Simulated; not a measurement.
Results of a calculation; reference values are marked as such.
K3+, configuration [Ne] 3s2 3p4.

Code: a radial shooting solver on a logarithmic mesh with Libxc functionals. Model: scalar-relativistic Kohn-Sham, exchange-only r2SCAN, spin-unpolarised, spherical densities, finite nucleus; meta-GGA in the generalised Kohn-Sham scheme; Fermi nuclear charge, rms radius 3.4349 fm.

Energy parts (eV):
total: -16287.173
kinetic: 16403.190
electron-nucleus: -38155.960
Hartree: 6327.030
exchange: -861.433

Orbitals (lengths in bohr, moments of r in powers of bohr; r(90%) holds 90 % of the orbital's charge):
| orbital | occ. | eigenvalue (eV) | <r^2> | r(90%) | <r^4> | <r> |
|---|---|---|---|---|---|---|
| 1s | 2 | -3582.805 | 0.008840 | 0.145 | 0.0002020 | 0.08105 |
| 2s | 2 | -401.5045 | 0.1763 | 0.600 | 0.05542 | 0.3856 |
| 2p | 6 | -325.7264 | 0.1512 | 0.576 | 0.04796 | 0.3493 |
| 3s | 2 | -72.8914 | 1.670 | 1.79 | 4.387 | 1.208 |
| 3p | 4 | -54.1683 | 1.960 | 1.97 | 6.343 | 1.299 |
| 3d | 0 | -27.0545 | 2.924 | 2.51 | 16.95 | 1.552 |

The highest occupied level is 3p at -54.168 eV. The electron density at the nucleus is 5213 e/bohr^3 (large components only). The density falls to 0.001 e/bohr^3 at r = 2.89 bohr. For comparison, the ionisation energy in NIST's Atomic Spectra Database is 60.92 eV (semi-empirical). In exact Kohn-Sham theory the highest level is minus the ionisation energy, but local and semilocal functionals leave it too shallow, through self-interaction and a potential that decays too fast; potentials with the right tail come closer.

Beside tabulated values, note that spin-unpolarised runs miss the spin-polarisation part of the exchange energy of open shells.

Time and hardware: the run behind this took 0.05 s (wall time) on one thread (processor not recorded).
